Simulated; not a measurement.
Species: the astatine ion At3+. Configuration: [Hg] 6p1 7s1 (not the ground configuration). All-electron calculation, scalar-relativistic Kohn-Sham, PBEsol, spin-polarised, spherical densities, point nucleus; open shells are filled with parallel spins first (spin-orbit coupling, left out, can overturn this in heavy ions). Program: a radial shooting solver on a logarithmic mesh with Libxc functionals.

X-ray form factor f0, the Fourier transform of the density (f0(0) = 82):

sin(theta)/lambda (1/angstrom),f0 (electrons)
0.05,81.004
0.1,78.458
0.15,75.150
0.2,71.541
0.25,67.797
0.3,64.043
0.4,57.003
0.5,50.964
0.6,45.894
0.8,37.937
1,31.830
1.25,25.771
1.5,21.197
2,15.842

Timing: the calculation behind this took 0.33 s of wall time on one thread (processor not recorded).
